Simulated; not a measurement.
A set of 12 reactions (ligand exchange), with CCSD(T)/CBS values in kJ/mol:

```tsv
reaction	ΔE
`BC(N)=[Se]` + `N=CO` → `BOC=N` + `NC=[Se]`	-53.5
`F/C(Br)=C\[SiH3]` + `C[Si](O)(O)Br` → `C[Si](O)(Br)O[SiH3]` + `C=C(F)Br`	-98.7
`BC/C=C(/C)F` + `CCN[SiH2]Cl` → `BN(CC)[SiH2]Cl` + `C/C=C(/C)F`	-131.6
`O[CH]([SiH3])[SnH3]` + `N[SiH](Cl)Cl` → `[SiH3]N[SiH](Cl)Cl` + `O[CH2][SnH3]`	-59.5
`CCB(C)[SiH3]` + `O[SiH2][AlH2]` → `[AlH2][SiH2]O[SiH3]` + `CBCC`	-123.1
`C[CH](F)[ZnH]` + CH₃NH₂ → `C[NH][ZnH]` + `CCF`	-59.4
`FCC([SiH3])Cl` + `CC1N[SiH2]1` → `CC1[SiH2]N1[SiH3]` + `FCCCl`	-80.4
`BCO[SiH3]` + HBr → `BBr` + `CO[SiH3]`	-89.6
`N[SiH]([SiH3])CCl` + `[OH][MgH]` → `[MgH][O][SiH3]` + `N[SiH2]CCl`	-126.3
`BN([SiH3])[SiH2]C` + `C=C(O)F` → `C=C(F)O[SiH2]C` + `BN[SiH3]`	-46.0
`C[SiH](N)O` + `N[SiH](F)S` → `N[Si@H](F)S[Si@@H](N)O` + CH₄	-84.5
`CB(F)C(O)S` + NH₃ → `CB(N)F` + `OCS`	-113.0
```

Calculated with an electronic-structure code (gas phase, PBE0-D4/def2-TZVP geometries, no zero-point term in ΔE). CCSD(T)/CBS is the MP2 limit (def2-TZVPP, def2-QZVPP) plus CCSD(T) − MP2 in def2-TZVPP, frozen cores. This one scheme is used for every species. Double bonds are as drawn, so ΔE can hold a change between cis and trans. Functionals use def2-TZVPP. B3LYP here is the variant with VWN-RPA as its local correlation; programs differ in this. def2 core potentials past Kr. For Br, Mg, Se, Sn outer-core shells are correlated without core-valence functions, which leaves a few kJ/mol of doubt a bond. Scalar relativity is left out up to krypton. Each species was taken in one conformer, which may not be the lowest. Close contacts that the SMILES don't draw, and that count in the energies: Se···B 2.27 Å in `BC(N)=[Se]`; S···B 2.43 Å in `CB(F)C(O)S`.

Problem. Give the mean, mean absolute and largest difference (level minus CCSD(T)/CBS, kJ/mol) for: PBE-D4, r2SCAN-D4, ωB97X-V, B2PLYP, PBE, B3LYP, MP2/def2-TZVPP, SCS-MP2/def2-TZVPP, CCSD/def2-TZVPP, CCSD(T)/def2-TZVPP, HF/def2-QZVPP, HF/CBS(def2), MP2/CBS(def2), CCSD/CBS(def2). (An estimate is asked.)

Solution. Computed: 
```csv
level,mean,mean absolute,largest
PBE-D4,12.1,13.6,26.5
r2SCAN-D4,4.2,5.9,15.4
ωB97X-V,1.0,2.4,6.0
B2PLYP,-3.2,3.9,-8.1
PBE,11.3,11.6,23.8
B3LYP,-2.1,4.9,-11.8
MP2/def2-TZVPP,-1.8,3.8,-7.2
SCS-MP2/def2-TZVPP,-5.2,5.5,-13.6
CCSD/def2-TZVPP,-2.8,4.2,6.9
CCSD(T)/def2-TZVPP,-0.4,1.2,-2.4
HF/def2-QZVPP,-18.4,21.6,-38.6
HF/CBS(def2),-18.5,21.7,-38.8
MP2/CBS(def2),-1.4,3.7,-6.3
CCSD/CBS(def2),-2.4,3.5,-6.7
```

The largest T1 diagnostic in the set is 0.018, for `BC(N)=[Se]` (customary mark 0.02).

CCSD(T)/CBS is a level of theory with its own doubt, and the functionals carry their triple-zeta basis error, so these figures describe this set and don't rank the functionals.

Wall times of runs on species here (2 to 16 atoms): PBE-D4/def2-TZVPP single point (48 runs), 0.3 to 17 s each on 2 to 4 threads, plus one NVIDIA H100 GPU for 5 of the runs; wB97X-V/def2-TZVPP single point (48 runs), 0.75 to 19 s each on 2 to 4 threads, plus one NVIDIA H100 GPU for 5 of the runs; MP2/def2-QZVPP single point (38 runs), 3.6 to 46 s each on 2 to 4 threads, plus one NVIDIA H100 GPU for 6 of the runs; PBE0-D4/def2-TZVP vibrational analysis (33 runs), 1.7 s to 3.3 min each on 2 to 4 threads, plus one NVIDIA H100 GPU for 2 of the runs. They ran on various AMD EPYC, Arm Neoverse and Intel Xeon processors (where recorded). Some hosts and some GPUs were shared with other jobs. The program was a development build.
